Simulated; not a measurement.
All-electron atom: Nd in [Xe] 4f3 6s2 6p1 (not the ground configuration).

Method: scalar-relativistic Kohn-Sham, r2SCAN, spin-polarised, spherical densities, finite nucleus; open shells are filled with parallel spins first (spin-orbit coupling, left out, can overturn this in heavy ions); meta-GGA in the generalised Kohn-Sham scheme; Fermi nuclear charge, rms radius 4.9123 fm; computed with a radial shooting solver on a logarithmic mesh with Libxc functionals.

Energy parts (eV):
part                      energy
total                 -261895.13
kinetic                278730.75
electron-nucleus      -635503.26
Hartree                100925.53
exchange-correlation    -6048.15

Orbitals (lengths in bohr, moments of r in powers of bohr; <r^-3> diverges for s and p1/2):
orbital  occ.  eigenvalue (eV)      <r>  <r^-3>      <r^2>
1s up       1        -43476.71  0.02363       -  0.0007602
1s down     1        -43476.70  0.02363       -  0.0007602
2s up       1        -7060.398   0.1009       -    0.01203
2s down     1        -7060.414   0.1009       -    0.01203
2p up       3        -6309.259  0.08881    9018   0.009629
2p down     3        -6309.262  0.08881    9018   0.009629
3s up       1        -1548.307   0.2659       -    0.08081
3s down     1        -1547.180   0.2658       -    0.08073
3p up       3        -1310.108   0.2643    1842    0.08095
3p down     3        -1308.975   0.2641    1844    0.08086
3d up       5        -979.6806   0.2418   250.2    0.06887
3d down     5        -978.7851   0.2417   250.6    0.06875
4s up       1        -320.6506   0.6068       -     0.4152
4s down     1        -317.5249   0.6066       -     0.4148
4p up       3        -242.0740   0.6419   398.5     0.4681
4p down     3        -238.8919   0.6416   398.7     0.4678
4d up       5        -129.9266   0.7038   45.10     0.5741
4d down     5        -126.6684   0.7040   45.11     0.5748
4f up       3         -10.9778   0.9764   5.522      1.236
4f down     0          -8.0014    1.011   5.359      1.354
5s up       1         -48.8764    1.439       -      2.322
5s down     1         -47.1731    1.458       -      2.387
5p up       3         -28.9751    1.653   59.35      3.092
5p down     3         -27.7455    1.680   56.22      3.194
6s up       1          -5.4755    4.081       -      18.74
6s down     1          -4.7542    4.029       -      18.25
6p up       1          -2.4928    5.102   4.614      29.33
6p down     0          -1.6420    4.986   5.029      27.91

The highest occupied level is 6p up at -2.493 eV. The configuration is held as typed, so some empty levels lie below it. The density falls to 0.001 e/bohr^3 at r = 5.71 bohr. Summed over all electrons, <r^2> = 104.4 bohr^2, which gives a Langevin (diamagnetic) susceptibility term of -82.7 x 10^-6 cm^3/mol.

The calculation behind this took 0.23 s of wall time on one thread (processor not recorded).
